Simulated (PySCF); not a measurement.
CH₃, charge +1, singlet, geometry from GFN2-xTB (a state made from the parent by changing its charge); PBE/def2-SV(P) (PySCF).

Input for PySCF:
```python
from pyscf import gto, scf, dft

mol = gto.M(
    atom='''
C     0.000000    0.000000    0.000000
H     1.080145   -0.221601    0.001602
H    -0.731980   -0.824630   -0.003806
H    -0.348166    1.046231    0.002204
''',
    basis='def2-sv(p)',
    charge=1,
    spin=0,
    verbose=4,
)

mf = dft.RKS(mol)
mf.xc = 'pbe'
mf.kernel()
mf.analyze()
```

What the program printed (banner, timings and long lists left out):

```
PySCF version 2.14.0

[INPUT] verbose = 4
[INPUT] num. atoms = 4
[INPUT] num. electrons = 8
[INPUT] charge = 1
[INPUT] spin (= nelec alpha-beta = 2S) = 0
[INPUT] symmetry False subgroup None
[INPUT] Mole.unit = angstrom
[INPUT] Symbol           X                Y                Z      unit          X                Y                Z       unit  Magmom
[...]
nuclear repulsion = 9.46974096878313
number of shells = 12
number of NR pGTOs = 36
number of NR cGTOs = 20
basis = def2-sv(p)
ecp = {}

******** <class 'pyscf.dft.rks.RKS'> ********
method = RKS
initial guess = minao
damping factor = 0
level_shift factor = 0
DIIS = <class 'pyscf.scf.diis.CDIIS'>
diis_start_cycle = 1
diis_space = 8
diis_damp = 0
SCF conv_tol = 1e-09
SCF conv_tol_grad = None
SCF max_cycles = 50
direct_scf = True
direct_scf_tol = 1e-13
XC library pyscf.dft.libxc version 7.1.2
    S. Lehtola, C. Steigemann, M. J. T. Oliveira, and M. A. L. Marques,  SoftwareX 7, 1–5 (2018)
XC functionals = pbe
    J. P. Perdew, K. Burke, and M. Ernzerhof,  Phys. Rev. Lett. 77, 3865 (1996)
    J. P. Perdew, K. Burke, and M. Ernzerhof,  Phys. Rev. Lett. 78, 1396 (1997)
    J. P. Perdew, K. Burke, and M. Ernzerhof,  Phys. Rev. Lett. 77, 3865 (1996)
    J. P. Perdew, K. Burke, and M. Ernzerhof,  Phys. Rev. Lett. 78, 1396 (1997)
radial grids:
    Treutler-Ahlrichs [JCP 102, 346 (1995); DOI:10.1063/1.469408] (M4) radial grids

becke partition: Becke, JCP 88, 2547 (1988); DOI:10.1063/1.454033
pruning grids: <function nwchem_prune>
grids dens level: 3
symmetrized grids: False
atomic radii adjust function: <function treutler_atomic_radii_adjust>
small_rho_cutoff = 0
Set gradient conv threshold to 3.16228e-05
Initial guess from minao.
tot grids = 43544
init E= -39.5512537479107
[...]
cycle= 1 E= -39.352308076514  delta_E= 0.199  |g|= 0.211  |ddm|= 1.56
[...]
cycle= 2 E= -39.3520739086702  delta_E= 0.000234  |g|= 0.228  |ddm|= 0.448
[...]
cycle= 3 E= -39.3669871830836  delta_E= -0.0149  |g|= 0.00417  |ddm|= 0.216
[...]
cycle= 4 E= -39.3669933682002  delta_E= -6.19e-06  |g|= 0.00027  |ddm|= 0.00537
[...]
cycle= 5 E= -39.3669933956316  delta_E= -2.74e-08  |g|= 1.07e-05  |ddm|= 0.000388
[...]
cycle= 6 E= -39.3669933956664  delta_E= -3.48e-11  |g|= 1.52e-07  |ddm|= 1.12e-05
[...]
Extra cycle  E= -39.3669933956665  delta_E= -4.26e-14  |g|= 1.57e-07  |ddm|= 2.77e-07
converged SCF energy = -39.3669933956665
**** SCF Summaries ****
Total Energy =                         -39.366993395666469
Nuclear Repulsion Energy =               9.469740968783130
One-electron Energy =                  -67.720271509785405
Two-electron Energy =                   18.883537145335808
Two-electron Coulomb Energy =           24.955834828953744
DFT Exchange-Correlation Energy =       -6.072297683617935
HOMO-LUMO gap [eV] =                     5.501182921283195
**** MO energy ****
[...]
 ** Mulliken pop on meta-lowdin orthogonal AOs  **
 ** Mulliken pop  **
[...]
 ** Mulliken atomic charges  **
charge of    0C =      0.31251
charge of    1H =      0.22916
charge of    2H =      0.22916
charge of    3H =      0.22916

WARN: System has nonzero charge 1; the dipole moment is origin-dependent.
Location of origin: [0. 0. 0.]

Dipole moment(X, Y, Z, Debye): -0.00000, -0.00000, -0.00000
```
